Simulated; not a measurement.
BrCs (SMILES [Br][Cs]), singlet, geometry from GFN2-xTB (such geometries of metal compounds can be far from the true shape) (all electrons, no relativity).

Here is a job for the program.
Input:
```yaml
crystal:
  periodic: [false, false, false]
  atoms:
    - {symbol: Cs, position_ang: [-0.00000000, -0.00000000, -1.19327963]}
    - {symbol: Br, position_ang: [0.00000000, 0.00000000, 1.87515370]}
basis:
  gaussian:
    orbitals: 3-21G.json
hamiltonian:
  xc: blyp
```
The basis file holds 3-21G in the JSON format of the Basis Set Exchange.

**Question.** Estimate the total energy that BLYP/3-21G returns for this input.

**Answer.** -10095.1392 Eh

**Question.** What number of basis functions does 3-21G give for this molecule, with Cartesian d functions (six per d shell), as in this run?

**Answer.** 60
